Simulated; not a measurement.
Results of a calculation; reference values are marked as such.
Pa XLV, configuration [Kr] 4d10 4f1. Level of theory: scalar-relativistic Kohn-Sham, LDA (Slater exchange, Perdew-Wang correlation), spin-unpolarised, spherical densities, finite nucleus; Fermi nuclear charge, rms radius 5.6995 fm (a radial shooting solver on a logarithmic mesh with Libxc functionals).

Radial electron density D(r) = 4 pi r^2 rho(r):

```
   r/bohr * D(r) (the largest magnitude, 179, reaches the edge; | marks zero)
 0.001188 |       *
 0.001535 |          *
 0.001983 |              *
 0.002562 |                   *
 0.003309 |                        *
 0.004274 |                              *
 0.005521 |                                   *
 0.007132 |                                      *
 0.009213 |                                       *
   0.0119 |                                      *
  0.01537 |                                   *
  0.01986 |                                   *
  0.02565 |                                        *
   0.0334 |                                                 *
  0.04315 |                                                      *
  0.05574 |                                                 *
    0.072 |                                           *
    0.093 |                                              *
   0.1201 |                                                  *
   0.1552 |                                       *
   0.2005 |                       *
    0.259 |                        *
   0.3345 |                       *
   0.4321 |           *
   0.5582 | *
    0.721 *
   0.9314 *
```

D(r) has 4 maxima, at r = 0.00878, 0.0431, 0.116, 0.297 bohr, and minima at 0.0176, 0.0761, 0.222 bohr, inside which lie 1.85, 10.91, 29.20 electrons.

The run behind this took 0.12 s of wall time on one thread (processor not recorded).
